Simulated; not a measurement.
The numbers below are computed, except where a source is named.
Br I, configuration [Ar] 3d10 4s2 4p5. Level of theory: scalar-relativistic Kohn-Sham, SOGGA, spin-polarised, spherical densities, finite nucleus; open shells are filled with parallel spins first; Fermi nuclear charge, rms radius 4.1629 fm (a radial shooting solver on a logarithmic mesh with Libxc functionals).

Local quantities along the radius. ELF = 1/(1 + alpha^2) is the electron localisation function; alpha = (tau - tau_W)/tau_unif compares the Pauli kinetic energy density with that of the uniform gas (summed over spins); -r V(r) is the screened charge that the Kohn-Sham potential of spin up presents (atomic units). tau is taken from the large components.

| r (bohr) | ELF | alpha | -r V(r) |
|---|---|---|---|
| 0.003688 | 1.000 | 0.02158 | 34.47 |
| 0.004841 | 0.999 | 0.02377 | 34.30 |
| 0.006354 | 0.999 | 0.02727 | 34.07 |
| 0.00834 | 0.999 | 0.03292 | 33.77 |
| 0.01095 | 0.998 | 0.04238 | 33.39 |
| 0.01437 | 0.997 | 0.05920 | 32.89 |
| 0.01871 | 0.992 | 0.09035 | 32.28 |
| 0.02456 | 0.976 | 0.1579 | 31.50 |
| 0.03224 | 0.909 | 0.3159 | 30.54 |
| 0.04231 | 0.678 | 0.6890 | 29.36 |
| 0.05554 | 0.364 | 1.321 | 27.93 |
| 0.0729 | 0.314 | 1.479 | 26.27 |
| 0.09569 | 0.543 | 0.9178 | 24.37 |
| 0.1246 | 0.758 | 0.5657 | 22.27 |
| 0.1635 | 0.762 | 0.5586 | 19.86 |
| 0.2147 | 0.461 | 1.082 | 17.25 |
| 0.2818 | 0.251 | 1.728 | 14.50 |
| 0.3698 | 0.535 | 0.9320 | 11.79 |
| 0.4855 | 0.765 | 0.5540 | 9.146 |
| 0.6321 | 0.734 | 0.6016 | 6.908 |
| 0.8297 | 0.429 | 1.153 | 5.057 |
| 1.089 | 0.193 | 2.045 | 3.608 |
| 1.429 | 0.510 | 0.9797 | 2.610 |
| 1.876 | 0.805 | 0.4928 | 1.808 |
| 2.463 | 0.764 | 0.5563 | 1.210 |
| 3.207 | 0.524 | 0.9523 | 0.7702 |
| 4.209 | 0.175 | 2.170 | 0.4869 |
| 5.525 | 0.023 | 6.554 | 0.3522 |
| 7.252 | 0.001 | 30.39 | 0.1664 |

On this mesh the ELF has minima near r = 0.064, 0.28, 1.1 bohr, which separate the shells, and maxima near 0.0016 (1.00), 0.14 (0.79), 0.56 (0.78), 2.1 (0.81).

Timing: the calculation behind this took 0.16 s on one thread (processor not recorded).
